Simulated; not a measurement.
Results of a calculation; reference values are marked as such.
Lr IV, 100 electrons, occupied as [Rn] 5f14.

Level of theory: scalar-relativistic Kohn-Sham, PBE, spin-polarised, spherical densities, point nucleus (a radial shooting solver on a logarithmic mesh with Libxc functionals).

Energy parts (hartree):
| part | energy |
|---|---|
| total | -37547.7230 |
| kinetic | 47049.7322 |
| electron-nucleus | -97640.6849 |
| Hartree | 13625.3606 |
| exchange-correlation | -582.1309 |

Orbitals (lengths in bohr, moments of r in powers of bohr; <r^-3> diverges for s and p1/2):
orbital	occ.	eigenvalue (hartree)	<r^-3>
1s	2	-5673.250	-
2s	2	-1110.781	-
2p	6	-876.5678	78270
3s	2	-290.8023	-
3p	6	-227.5025	19870
3d	10	-182.7362	1955
4s	2	-79.44507	-
4p	6	-58.91633	5542
4d	10	-41.85206	507.6
4f	14	-24.93242	117.9
5s	2	-19.31307	-
5p	6	-12.68388	1466
5d	10	-6.75716	113.7
6s	2	-3.56349	-
6p	6	-2.03497	222.7
5f	14	-1.38000	14.81
7s	0	-0.93949	-
6d	0	-0.86984	8.205

The highest occupied level is 5f at -37.552 eV. The density falls to 0.001 e/bohr^3 at r = 3.21 bohr.

The calculation behind this took 0.44 s of wall time on one thread (processor not recorded).
